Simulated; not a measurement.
K, doublet.

The input:
Input:
```yaml
crystal:
  periodic: [false, false, false]
  atoms:
    - {symbol: K, position_ang: [0.00000000, 0.00000000, 0.00000000]}
basis:
  gaussian:
    orbitals: def2-SVP
hamiltonian:
  xc: {name: BHLYP}
magnetization: {spin_polarized: true, initial_magnetization: 1}
```

Problem. What does this run give for the total energy, number of basis functions?

Solution. 
```
Quantity                          Value
-------------------------  ------------
total energy               -599.8426 Eh
number of basis functions            24
```
